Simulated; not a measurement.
Born–Oppenheimer molecular dynamics of ClH₃MgO₃ (8 atoms, charge 0, multiplicity 1). It starts at the highest image of a converged band, a first-order saddle point between two minima.

Method: UKS PBE0-D4/6-31G.

```json
{
 "ensemble": "NVE (velocity Verlet)",
 "time step": "0.5 fs",
 "steps asked": "200",
 "starting velocities drawn for": "100 K",
 "seed": "4386"
}
```

Frames 1 fs apart, positions in Å, forces in eV/Å.

Velocities at 10.0 fs (Å/ps):

```
Mg -0.55 -2.26 -0.18
O -1.53 0.48 0.16
Cl 0.60 0.91 -0.28
H 6.61 12.80 2.53
O -0.68 1.12 -1.51
O 1.57 -1.00 2.98
H 0.92 1.75 -2.57
H -5.21 -1.56 -11.58
```

```xyz
8
Properties=species:S:1:pos:R:3:forces:R:3 time_fs=10.0 energy_less_start_eV=0.033 T=58
Mg -0.741 -0.048 -0.708 -0.19 0.08 0.17
O 1.073 -0.405 -0.852 0.47 -0.34 -0.47
Cl -2.662 0.307 -1.847 -0.03 0.00 0.00
H 1.239 0.189 0.278 -0.20 0.10 -0.02
O 0.681 0.840 1.085 0.02 -0.21 -0.03
O -0.500 -0.139 1.296 0.54 -0.06 -0.89
H 1.717 -0.832 -1.434 -0.14 0.20 0.36
H -0.869 0.204 2.105 -0.48 0.23 0.88
8
Properties=species:S:1:pos:R:3:forces:R:3 time_fs=11.0 energy_less_start_eV=0.039 T=51
Mg -0.741 -0.051 -0.708 -0.17 0.07 0.18
O 1.072 -0.405 -0.852 0.54 -0.33 -0.49
Cl -2.661 0.307 -1.847 -0.03 0.00 0.00
H 1.245 0.202 0.280 -0.29 0.02 -0.02
O 0.680 0.841 1.083 0.00 -0.14 0.04
O -0.498 -0.140 1.299 0.67 -0.17 -1.16
H 1.717 -0.829 -1.435 -0.17 0.21 0.37
H -0.877 0.204 2.098 -0.55 0.35 1.09
8
Properties=species:S:1:pos:R:3:forces:R:3 time_fs=12.0 energy_less_start_eV=0.031 T=61
Mg -0.742 -0.053 -0.709 -0.14 0.06 0.18
O 1.071 -0.405 -0.852 0.43 -0.23 -0.39
Cl -2.660 0.308 -1.847 -0.04 0.00 0.00
H 1.247 0.215 0.282 -0.36 -0.06 -0.01
O 0.680 0.842 1.082 -0.03 -0.06 0.12
O -0.496 -0.141 1.301 0.51 -0.04 -0.82
H 1.716 -0.824 -1.432 -0.04 0.12 0.23
H -0.889 0.207 2.101 -0.33 0.22 0.69
8
Properties=species:S:1:pos:R:3:forces:R:3 time_fs=13.0 energy_less_start_eV=0.026 T=67
Mg -0.743 -0.055 -0.709 -0.12 0.04 0.16
O 1.070 -0.405 -0.853 0.21 -0.07 -0.21
Cl -2.660 0.309 -1.848 -0.05 0.00 0.00
H 1.247 0.228 0.285 -0.38 -0.13 0.00
O 0.679 0.843 1.080 -0.06 0.03 0.20
O -0.493 -0.142 1.302 0.16 0.21 -0.16
H 1.714 -0.818 -1.427 0.17 -0.03 0.02
H -0.905 0.212 2.111 0.06 -0.04 -0.02
8
Properties=species:S:1:pos:R:3:forces:R:3 time_fs=14.0 energy_less_start_eV=0.035 T=56
Mg -0.743 -0.057 -0.708 -0.09 0.03 0.14
O 1.070 -0.405 -0.853 0.00 0.06 -0.06
Cl -2.659 0.310 -1.848 -0.05 0.00 0.01
H 1.242 0.239 0.287 -0.35 -0.19 0.00
O 0.678 0.844 1.079 -0.11 0.11 0.29
O -0.491 -0.143 1.304 -0.17 0.43 0.42
H 1.714 -0.813 -1.422 0.36 -0.16 -0.16
H -0.920 0.216 2.120 0.42 -0.27 -0.63
8
Properties=species:S:1:pos:R:3:forces:R:3 time_fs=15.0 energy_less_start_eV=0.044 T=44
Mg -0.744 -0.059 -0.708 -0.08 0.01 0.12
O 1.069 -0.405 -0.854 -0.08 0.10 -0.03
Cl -2.659 0.311 -1.848 -0.06 0.01 0.01
H 1.235 0.249 0.289 -0.28 -0.25 -0.02
O 0.677 0.845 1.078 -0.17 0.19 0.37
O -0.488 -0.144 1.305 -0.36 0.52 0.68
H 1.718 -0.809 -1.419 0.40 -0.20 -0.22
H -0.932 0.219 2.124 0.62 -0.37 -0.92
8
Properties=species:S:1:pos:R:3:forces:R:3 time_fs=16.0 energy_less_start_eV=0.040 T=49
Mg -0.745 -0.061 -0.708 -0.06 -0.01 0.10
O 1.068 -0.405 -0.855 0.02 0.02 -0.15
Cl -2.658 0.312 -1.849 -0.07 0.01 0.01
H 1.224 0.256 0.291 -0.17 -0.29 -0.04
O 0.677 0.846 1.077 -0.25 0.25 0.46
O -0.486 -0.144 1.307 -0.34 0.46 0.55
H 1.724 -0.807 -1.417 0.27 -0.12 -0.11
H -0.937 0.217 2.119 0.60 -0.31 -0.81
8
Properties=species:S:1:pos:R:3:forces:R:3 time_fs=17.0 energy_less_start_eV=0.030 T=61
Mg -0.746 -0.064 -0.708 -0.06 -0.04 0.08
O 1.067 -0.405 -0.855 0.21 -0.11 -0.35
Cl -2.658 0.313 -1.849 -0.07 0.01 0.01
H 1.213 0.261 0.292 -0.03 -0.32 -0.08
O 0.675 0.847 1.076 -0.32 0.29 0.53
O -0.484 -0.144 1.310 -0.13 0.26 0.07
H 1.734 -0.806 -1.417 0.03 0.02 0.08
H -0.937 0.213 2.106 0.38 -0.10 -0.34
8
Properties=species:S:1:pos:R:3:forces:R:3 time_fs=18.0 energy_less_start_eV=0.031 T=61
Mg -0.747 -0.066 -0.708 -0.05 -0.06 0.06
O 1.067 -0.405 -0.856 0.38 -0.23 -0.51
Cl -2.657 0.314 -1.849 -0.07 0.01 0.01
H 1.200 0.262 0.293 0.11 -0.33 -0.12
O 0.674 0.848 1.076 -0.38 0.30 0.58
O -0.482 -0.144 1.312 0.20 -0.04 -0.62
H 1.744 -0.804 -1.415 -0.19 0.14 0.25
H -0.933 0.208 2.091 0.00 0.21 0.35
8
Properties=species:S:1:pos:R:3:forces:R:3 time_fs=19.0 energy_less_start_eV=0.041 T=47
Mg -0.748 -0.068 -0.707 -0.04 -0.07 0.05
O 1.067 -0.405 -0.858 0.42 -0.27 -0.55
Cl -2.657 0.315 -1.849 -0.08 0.01 0.02
H 1.189 0.261 0.293 0.23 -0.30 -0.14
O 0.673 0.850 1.076 -0.40 0.29 0.58
O -0.480 -0.144 1.314 0.49 -0.30 -1.20
H 1.752 -0.802 -1.412 -0.28 0.19 0.30
H -0.929 0.205 2.079 -0.34 0.47 0.95
8
Properties=species:S:1:pos:R:3:forces:R:3 time_fs=20.0 energy_less_start_eV=0.042 T=46
Mg -0.749 -0.070 -0.707 -0.03 -0.08 0.04
O 1.067 -0.405 -0.859 0.30 -0.22 -0.45
Cl -2.656 0.316 -1.850 -0.08 0.01 0.02
H 1.180 0.256 0.291 0.32 -0.24 -0.14
O 0.671 0.852 1.077 -0.38 0.24 0.52
O -0.478 -0.145 1.315 0.50 -0.36 -1.29
H 1.758 -0.798 -1.405 -0.21 0.13 0.23
H -0.929 0.206 2.075 -0.42 0.51 1.06
8
Properties=species:S:1:pos:R:3:forces:R:3 time_fs=21.0 energy_less_start_eV=0.030 T=61
Mg -0.750 -0.073 -0.707 -0.02 -0.07 0.04
O 1.067 -0.405 -0.861 0.06 -0.09 -0.23
Cl -2.656 0.317 -1.850 -0.08 0.01 0.02
H 1.174 0.249 0.288 0.36 -0.15 -0.12
O 0.669 0.854 1.077 -0.31 0.18 0.42
O -0.475 -0.145 1.316 0.17 -0.18 -0.80
H 1.761 -0.792 -1.397 0.00 0.01 0.05
H -0.932 0.212 2.081 -0.18 0.30 0.62
```

Of the whole run (100 fs, mean temperature of the second half 40 K): The conserved energy stayed within 0.077 meV per atom of its start (net change 0.013 meV per atom), so the integration is sound. A run of 0.1 ps of so small a system gives no equilibrium averages. The orbitals stay closed-shell, which can raise the energy where a bond breaks towards radicals; this wasn't checked here. Limits of this set-up: no polarisation functions.

The run took 13 min on 2 threads of Intel(R) Xeon(R) Platinum 8259CL CPU @ 2.50GHz (Skylake/Cascade Lake) (shared host), peak memory 0.21 GiB.
